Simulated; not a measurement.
The numbers below are computed, except where a source is named.
Neutral mendelevium, 101 electrons, occupied as [Hg] 5f13 6p5 7s2 6d1 (not the ground configuration). Level of theory: Dirac Kohn-Sham, PBE, spin-unpolarised, spherical densities, finite nucleus; open shells fill j = l - 1/2 first; Fermi nuclear charge, rms radius 5.89 fm (estimated from 0.836 A^(1/3) + 0.57 fm) (a radial shooting solver on a logarithmic mesh with Libxc functionals).

Normalised radial functions P(r) = r R(r) (large component), r in bohr:

```
   r/bohr * 5f7/2 (the largest magnitude, 1.01, reaches the edge; | marks zero)
 0.002129                             *
 0.002932                             *
  0.00407                             *
 0.005604                             *
  0.00778                             *
  0.01071                             *
  0.01487                             *
  0.02048                             *
  0.02843                             *
  0.03916                             |*
  0.05392                             | *
  0.07485                             |   *
   0.1031                             |      *
   0.1431                             |           *
   0.1971                             |              *
   0.2736                             |          *
   0.3767                            *|
    0.523            *                |
   0.7202  *                          |
   0.9918   *                         |
    1.377          *                  |
    1.896                  *          |
    2.632                        *    |
    3.625                           * |
    5.032                            *|
    6.929                             *
    9.619                             *
    13.25                             *
```

5f7/2: eigenvalue -7.120 eV, 1 radial node at r = 0.367 bohr, <r> = 1.10 bohr, 90 % of the charge inside 1.77 bohr.

Timing: the run behind this took 0.3 s of wall time on one thread (processor not recorded).
